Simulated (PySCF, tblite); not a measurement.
Isomers of C4H5O3S (doublet state), one GFN2-xTB conformer each. Single-point energies are computed at B3LYP/pcH-1 (PySCF, gas phase, no added dispersion term), electronic only. GFN2-xTB treats the open shell by occupation alone, and not every SCF solution was tested for stability.

Problem. Rank them by B3LYP/pcH-1 energy, lowest first (kJ/mol).
A. `[CH2:1]=[CH:2][C:3]([CH:4]=[O:5])[SH:6](=[O:7])=[O:8]` (doublet state) with C1–C2–C3–C4 180°, C2–C3–C4–O5 180°, C2–C3–S6–O7 66°
B. `[H]/[C:1]=[CH:2]\[C@@H:3]([CH:4]=[O:5])[SH:6](=[O:7])=[O:8]` (doublet state) with C1–C2–C3–C4 146°, C2–C3–C4–O5 47°, C2–C3–S6–O7 50°

Solution. A (0.0), B (160.0).

GFN2-xTB itself gives, in the same order: 0.0, 138.4. Both levels put the same isomer lowest.

Problem. What happens when harmonic zero-point energies from GFN2-xTB frequencies are added?

Solution. 
```tsv
SMILES	ZPE (kJ/mol)	electronic (kJ/mol)	with ZPE (kJ/mol)
C=C[C](C=O)[SH](=O)=O	215.0	0.0	0.0
[H]/[C]=C\[C@@H](C=O)[SH](=O)=O	211.3	160.0	156.2
```

The zero-point energies span 3.7 kJ/mol. The order is unchanged.

Wall times with 13 atoms in the input: PySCF (2 runs), 66 s each. They ran on one thread of Arm Neoverse V2. The hosts were shared with other jobs.
